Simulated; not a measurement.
Reactions of `CC(=N)CCl`.

Isolated molecules relaxed with PBE0-D4/def2-TZVP; ΔE leaves out vibrations. CCSD(T)/CBS is the MP2 limit (def2-TZVPP, def2-QZVPP) plus CCSD(T) − MP2 in def2-TZVPP, frozen cores. This one scheme is used for every species. Functionals use def2-TZVPP. Each species was taken in one conformer, which may not be the lowest.

```tsv
reaction	CCSD(T)/CBS(def2) (kJ/mol)
`CC(=N)CCl` + `OBS` → `CC(=N)SBO` + `CCl`	7
`CC(=N)CCl` + `FB[SiH2]S` → `FB(CCl)[SiH2]S` + `CC=N`	-32
`CC(=N)CCl` + `C[S][AlH][Cl]` → `C[S][Al]([CH3])[Cl]` + `N=CCCl`	?
`CC(=N)CCl` + `[AlH3]` → `C[C](=N)[AlH2]` + `CCl`	-9
`CC(=N)CCl` + `C1COC1` → `CC1COC1` + `N=CCCl`	13
```

**Question.** Fill in the missing values. (Best estimate.)

**Answer.** The program gave: `CC(=N)CCl` + `C[S][AlH][Cl]` → `C[S][Al]([CH3])[Cl]` + `N=CCCl`: -29.8 kJ/mol.

Largest T1 diagnostic: 0.014, for `CC(=N)SBO`.

Wall-clock times of runs on species here: PBE0-D4/def2-TZVP vibrational analysis (10 runs), 6 s to 2.7 min each. They ran on 2 to 4 threads of Arm Neoverse V1 or Arm Neoverse V2 (where recorded). Some shared hosts; development build.
